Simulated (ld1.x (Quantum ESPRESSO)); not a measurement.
**lead (Pb) ultrasoft: all-electron and pseudo phase curves**

| Property | Result |
| --- | --- |
| Element | lead (Pb) |
| Generator | ld1.x (Quantum ESPRESSO) 7.5 |
| Type | ultrasoft |
| Functional | PBEsol |
| Relativity | scalar-relativistic |
| Frozen core | [Xe] 4f14 5d10 |
| Valence charge | 4 |
| Reference configuration | 6s2 6p2 |
| Partial waves | 6s (bound): rcut 1.70, rcutus 2.20 bohr; 6s channel at -0.6 Ry: rcut 1.70, rcutus 2.20 bohr; 6p (bound): rcut 2.05, rcutus 2.85 bohr; 6p channel at 2.7 Ry: rcut 2.05, rcutus 2.85 bohr; 6d channel at 0.3 Ry: rcut 1.70, rcutus 2.40 bohr |
| Local potential | all-electron potential smoothed inside 2.60 bohr (lloc = -1) |
| Core correction | none |
| Augmentation charge | built from norm-conserving waves at rcut, not smoothed further |

The phase is arctan(r·u′/u) with u = r·R(r), unwrapped; energies in Ry, scanned from -3 to 5 Ry. A pole is an energy at which the radial function vanishes at the test radius. The pseudo phase is shifted by a multiple of π to meet the all-electron one at the reference energy, and phase errors are pseudo minus all-electron; the curves can meet again beyond the range given. Levels narrower than the energy grid can be missing from the lists of poles.

```json
{"channel": "s", "radius (bohr)": "3.12", "reference energy (Ry)": "-0.89", "poles, all-electron": "-0.36", "poles, pseudo": "-0.36, 4.83", "unbroken range about the reference energy with phases within 0.05 rad": "the whole range", "phase error 1 Ry above the reference energy (rad)": "-0.000"}
{"channel": "p", "radius (bohr)": "3.12", "reference energy (Ry)": "-0.26", "poles, all-electron": "0.92", "poles, pseudo": "0.91", "unbroken range about the reference energy with phases within 0.05 rad": "the whole range", "phase error 1 Ry above the reference energy (rad)": "-0.001"}
{"channel": "d", "radius (bohr)": "3.12", "reference energy (Ry)": "0.30", "poles, all-electron": "-1.51, 2.98", "poles, pseudo": "-0.76", "unbroken range about the reference energy with phases within 0.05 rad": "-0.7 to 0.5", "phase error 1 Ry above the reference energy (rad)": "+0.492"}
```

The ghost test of this file was not conclusive. Its overlap operator is not positive definite in a basis up to 400 Ry (lowest eigenvalue d -0.20), so the file is unfit for use: the generalised eigenproblem breaks down once the basis is large enough, and its test numbers describe a broken file.

Phases in the d channel:

| E (Ry) | all-electron | pseudo |
| --- | --- | --- |
| -3.00 | 1.381 | 1.377 |
| -2.76 | 1.371 | 1.369 |
| -2.52 | 1.359 | 1.359 |
| -2.28 | 1.344 | 1.349 |
| -2.04 | 1.319 | 1.336 |
| -1.80 | 1.260 | 1.321 |
| -1.56 | -1.253 | 1.303 |
| -1.32 | -1.752 | 1.279 |
| -1.08 | -1.804 | 1.240 |
| -0.84 | -1.840 | 1.025 |
| -0.60 | -1.877 | -1.864 |
| -0.36 | -1.923 | -1.939 |
| -0.12 | -1.984 | -2.006 |
| 0.12 | -2.075 | -2.091 |
| 0.36 | -2.224 | -2.214 |
| 0.60 | -2.502 | -2.406 |
| 0.84 | -3.038 | -2.719 |
| 1.08 | -3.715 | -3.180 |
| 1.32 | -4.140 | -3.658 |
| 1.56 | -4.356 | -3.995 |
| 1.80 | -4.479 | -4.201 |
| 2.04 | -4.557 | -4.331 |
| 2.28 | -4.612 | -4.417 |
| 2.52 | -4.653 | -4.478 |
| 2.76 | -4.686 | -4.524 |
| 3.00 | -4.715 | -4.559 |
| 3.24 | -4.741 | -4.587 |
| 3.48 | -4.765 | -4.610 |
| 3.72 | -4.789 | -4.629 |
| 3.96 | -4.815 | -4.646 |
| 4.20 | -4.843 | -4.660 |
| 4.44 | -4.876 | -4.673 |
| 4.68 | -4.918 | -4.684 |
| 4.92 | -4.975 | -4.694 |

The run behind this took 7.8 s (wall time) on one thread (processor not recorded).
